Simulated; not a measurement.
The numbers below are computed, except where a source is named.
Neutral protactinium, 91 electrons, occupied as [Rn] 5f2 6d1 7s2.

Level of theory: scalar-relativistic Kohn-Sham, PBE, spin-polarised, spherical densities, finite nucleus; open shells are filled with parallel spins first (spin-orbit coupling, left out, can overturn this in heavy ions); Fermi nuclear charge, rms radius 5.6995 fm (a radial shooting solver on a logarithmic mesh with Libxc functionals).

Energy parts (eV):
total: -739894.38
kinetic: 865192.92
electron-nucleus: -1868580.87
Hartree: 276079.10
exchange-correlation: -12585.53

Orbitals (lengths in bohr, moments of r in powers of bohr; r(max) is where P^2 peaks):
| orbital | occ. | eigenvalue (eV) | <r^2> | r(max) |
|---|---|---|---|---|
| 1s up | 1 | -112888.4 | 0.0002701 | 0.008291 |
| 1s down | 1 | -112888.4 | 0.0002701 | 0.008291 |
| 2s up | 1 | -21021.47 | 0.004041 | 0.04913 |
| 2s down | 1 | -21021.46 | 0.004041 | 0.04913 |
| 2p up | 3 | -17541.43 | 0.003591 | 0.04184 |
| 2p down | 3 | -17541.42 | 0.003591 | 0.04184 |
| 3s up | 1 | -5287.258 | 0.02588 | 0.1390 |
| 3s down | 1 | -5287.107 | 0.02588 | 0.1390 |
| 3p up | 3 | -4317.815 | 0.02763 | 0.1414 |
| 3p down | 3 | -4317.657 | 0.02762 | 0.1414 |
| 3d up | 5 | -3459.450 | 0.02299 | 0.1156 |
| 3d down | 5 | -3459.324 | 0.02299 | 0.1156 |
| 4s up | 1 | -1336.941 | 0.1199 | 0.3097 |
| 4s down | 1 | -1336.833 | 0.1199 | 0.3097 |
| 4p up | 3 | -1019.908 | 0.1395 | 0.3304 |
| 4p down | 3 | -1019.818 | 0.1395 | 0.3304 |
| 4d up | 5 | -694.9983 | 0.1526 | 0.3337 |
| 4d down | 5 | -694.9004 | 0.1526 | 0.3337 |
| 4f up | 7 | -348.8587 | 0.1539 | 0.2908 |
| 4f down | 7 | -348.7059 | 0.1538 | 0.2908 |
| 5s up | 1 | -294.3360 | 0.5206 | 0.6466 |
| 5s down | 1 | -293.7972 | 0.5197 | 0.6463 |
| 5p up | 3 | -197.1599 | 0.6625 | 0.7182 |
| 5p down | 3 | -196.4304 | 0.6609 | 0.7177 |
| 5d up | 5 | -93.4534 | 0.9352 | 0.8156 |
| 5d down | 5 | -92.4942 | 0.9319 | 0.8145 |
| 5f up | 2 | -2.8060 | 3.305 | 1.113 |
| 5f down | 0 | -1.6231 | 3.529 | 1.110 |
| 6s up | 1 | -46.0720 | 2.547 | 1.384 |
| 6s down | 1 | -44.8040 | 2.550 | 1.384 |
| 6p up | 3 | -22.8678 | 3.903 | 1.653 |
| 6p down | 3 | -21.6654 | 3.929 | 1.653 |
| 6d up | 1 | -2.6886 | 12.68 | 2.450 |
| 6d down | 0 | -1.8828 | 14.72 | 2.502 |
| 7s up | 1 | -4.3795 | 18.84 | 3.526 |
| 7s down | 1 | -3.8023 | 20.26 | 3.612 |

The highest occupied level is 6d up at -2.689 eV. The electron density at the nucleus is 6.298e+06 e/bohr^3 (large components only). The spin density at the nucleus is -0.19 e/bohr^3 (1s 0.05, 2s -0.60, 3s -3.22, 4s 3.40, 5s -15.64, 6s 2.13, 7s 13.69). The density falls to 0.001 e/bohr^3 at r = 5.41 bohr. Spin moment in Bohr magnetons: 3.

The calculation behind this needed 0.25 s of wall time on one thread (processor not recorded).
